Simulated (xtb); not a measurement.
xtb input (GFN2-xTB):

```bash
xtb mol.xyz --gfn 2 --sp --chrg 0 --uhf 1
```
mol.xyz:
```
11

C     -2.30216103    -0.14361102    -0.01517461
C     -0.81955221    -0.21059360     0.14467125
C     -0.04262457    -0.98401896     0.92325785
C      1.35786221    -0.82421183     0.86431402
C      1.66925917     0.15436180    -0.03626931
S      0.26024611     0.83179191    -0.76578990
H     -2.68972312     0.84420241     0.24237733
H     -2.77143781    -0.87445481     0.64196590
H     -2.60594004    -0.36330563    -1.04073074
H      2.08039212    -1.38367695     1.43799478
H      2.64606964     0.51700598    -0.31376392
```

Output:

```
-----------------------------------------------------------
     |                   =====================                   |
     |                           x T B                           |
     |                   =====================                   |
     |                         S. Grimme                         |
     |          Mulliken Center for Theoretical Chemistry        |
     |                    University of Bonn                     |
      -----------------------------------------------------------

   xtb is free software: you can redistribute it and/or modify it under
   the terms of the GNU Lesser General Public License as published by
   the Free Software Foundation, either version 3 of the License, or
   (at your option) any later version.

   xtb is distributed in the hope that it will be useful,
   but WITHOUT ANY WARRANTY; without even the implied warranty of
   MERCHANTABILITY or FITNESS FOR A PARTICULAR PURPOSE.  See the
   GNU Lesser General Public License for more details.

   Cite this work as:
   * C. Bannwarth, E. Caldeweyher, S. Ehlert, A. Hansen, P. Pracht,
     J. Seibert, S. Spicher, S. Grimme, WIREs Comput. Mol. Sci., 2020, 11,
     e01493. DOI: 10.1002/wcms.1493

   for GFN2-xTB:
   * C. Bannwarth, S. Ehlert and S. Grimme., J. Chem. Theory Comput., 2019,
     15, 1652-1671. DOI: 10.1021/acs.jctc.8b01176
   for GFN1-xTB:
   * S. Grimme, C. Bannwarth, P. Shushkov, J. Chem. Theory Comput., 2017,
     13, 1989-2009. DOI: 10.1021/acs.jctc.7b00118
   for GFN0-xTB:
   * P. Pracht, E. Caldeweyher, S. Ehlert, S. Grimme, ChemRxiv, 2019, preprint.
     DOI: 10.26434/chemrxiv.8326202.v1
   for GFN-FF:
   * S. Spicher and S. Grimme, Angew. Chem. Int. Ed., 2020, 59, 15665-15673.
     DOI: 10.1002/anie.202004239

   for ALPB and GBSA implicit solvation:
   * S. Ehlert, M. Stahn, S. Spicher, S. Grimme, J. Chem. Theory Comput.,
     2021, 17, 4250-4261. DOI: 10.1021/acs.jctc.1c00471

   for ddCOSMO and CPCM-X implicit solvation:
   * M. Stahn, S. Ehlert, S. Grimme, J. Phys. Chem. A,
     2023, XX, XXXX-XXXX. DOI: 10.1021/acs.jpca.3c04382

   for DFT-D4:
   * E. Caldeweyher, C. Bannwarth and S. Grimme, J. Chem. Phys., 2017,
     147, 034112. DOI: 10.1063/1.4993215
   * E. Caldeweyher, S. Ehlert, A. Hansen, H. Neugebauer, S. Spicher,
     C. Bannwarth and S. Grimme, J. Chem. Phys., 2019, 150, 154122.
     DOI: 10.1063/1.5090222
   * E. Caldeweyher, J.-M. Mewes, S. Ehlert and S. Grimme, Phys. Chem. Chem. Phys.
     2020, 22, 8499-8512. DOI: 10.1039/D0CP00502A

   for sTDA-xTB:
   * S. Grimme and C. Bannwarth, J. Chem. Phys., 2016, 145, 054103.
     DOI: 10.1063/1.4959605

   in the mass-spec context:
   * V. Asgeirsson, C. Bauer and S. Grimme, Chem. Sci., 2017, 8, 4879.
[...]
         :: -> anisotropic XC          0.009429327897 Eh    ::
         :: -> dispersion             -0.007991663669 Eh    ::
         :: repulsion energy           0.242985363862 Eh    ::
         :: add. restraining           0.000000000000 Eh    ::
         :: total charge               0.000000000000 e     ::
         :::::::::::::::::::::::::::::::::::::::::::::::::::::

           -------------------------------------------------
          |                Property Printout                |
           -------------------------------------------------

    * Orbital Energies and Occupations

         #    Occupation            Energy/Eh            Energy/eV
      -------------------------------------------------------------
         1        2.0000           -0.7282450             -19.8166
       ...           ...                  ...                  ...
         4        2.0000           -0.5971703             -16.2498
         5        2.0000           -0.5630372             -15.3210
         6        2.0000           -0.5396881             -14.6857
         7        2.0000           -0.5199280             -14.1480
         8        2.0000           -0.5021490             -13.6642
         9        2.0000           -0.4912428             -13.3674
        10        2.0000           -0.4729435             -12.8694
        11        2.0000           -0.4675899             -12.7238
        12        2.0000           -0.4558303             -12.4038
        13        2.0000           -0.4510637             -12.2741
        14        2.0000           -0.3930324             -10.6950
        15        2.0000           -0.3847068             -10.4684
        16        1.0000           -0.3420660              -9.3081 (HOMO)
        17                         -0.2417488              -6.5783 (LUMO)
        18                         -0.1923565              -5.2343
        19                         -0.1607308              -4.3737
        20                         -0.1205337              -3.2799
        21                         -0.0015762              -0.0429
        22                          0.0221960               0.6040
        23                          0.0346194               0.9420
        24                          0.0968920               2.6366
        25                          0.1635374               4.4501
        26                          0.1780583               4.8452
        27                          0.1900843               5.1725
       ...                                ...                  ...
        34                          0.6665710              18.1383
      -------------------------------------------------------------
                  HL-Gap            0.1003172 Eh            2.7298 eV
             Fermi-level           -0.3276468 Eh           -8.9157 eV

     #   Z          covCN         q      C6AA      α(0)
     1   6 C        3.766    -0.102    22.486     6.759
     2   6 C        2.957     0.033    27.266     8.565
     3   6 C        2.298    -0.076    31.625     9.128
     4   6 C        3.078    -0.036    28.799     8.798
     5   6 C        2.959    -0.022    28.557     8.765
     6  16 S        2.392    -0.048   143.053    20.130
     7   1 H        0.924     0.054     2.270     2.356
     8   1 H        0.925     0.055     2.264     2.353
     9   1 H        0.924     0.054     2.270     2.356
    10   1 H        0.926     0.043     2.405     2.425
    11   1 H        0.926     0.045     2.382     2.414

 Mol. C6AA /au·bohr⁶  :       2099.287333
 Mol. C8AA /au·bohr⁸  :      63155.655906
 Mol. α(0) /au        :         74.049218

Wiberg/Mayer (AO) data.
largest (>0.10) Wiberg bond orders for each atom

 ---------------------------------------------------------------------------
     #   Z sym  total        # sym  WBO       # sym  WBO       # sym  WBO
 ---------------------------------------------------------------------------
     1   6 C    3.995 --     2 C    1.036     8 H    0.979     7 H    0.971
                             9 H    0.971
     2   6 C    3.943 --     3 C    1.695     6 S    1.054     1 C    1.036
                             5 C    0.125
     3   6 C    3.292 --     2 C    1.695     4 C    1.281     6 S    0.203
     4   6 C    3.985 --     5 C    1.609     3 C    1.281    10 H    0.963
                             6 S    0.106
     5   6 C    3.944 --     4 C    1.609     6 S    1.181    11 H    0.965
                             2 C    0.125
     6  16 S    2.600 --     5 C    1.181     2 C    1.054     3 C    0.203
                             4 C    0.106
     7   1 H    0.997 --     1 C    0.971
     8   1 H    0.997 --     1 C    0.979
     9   1 H    0.997 --     1 C    0.971
    10   1 H    0.998 --     4 C    0.963
    11   1 H    0.998 --     5 C    0.965
 ---------------------------------------------------------------------------

Topologies differ in total number of bonds
Writing topology from bond orders to xtbtopo.mol

molecular dipole:
                 x           y           z       tot (Debye)
 q only:       -0.217       0.018      -0.032
   full:       -0.085      -0.104       0.092       0.414
molecular quadrupole (traceless):
                xx          xy          yy          xz          yz          zz
 q only:        3.486      -0.052      -1.767       0.381       0.168      -1.719
  q+dip:        5.583      -0.480      -2.852       0.987       0.191      -2.731
   full:        5.245      -0.194      -2.698       0.646       0.787      -2.547

           -------------------------------------------------
          | TOTAL ENERGY              -16.375302397439 Eh   |
Note: The following floating-point exceptions are signalling: IEEE_UNDERFLOW_FLAG IEEE_DENORMAL
normal termination of xtb
          | GRADIENT NORM               0.025984820911 Eh/α |
          | HOMO-LUMO GAP               2.729769743236 eV   |
           -------------------------------------------------

------------------------------------------------------------------------
------------------------------------------------------------------------
 total:
 SCF:
```
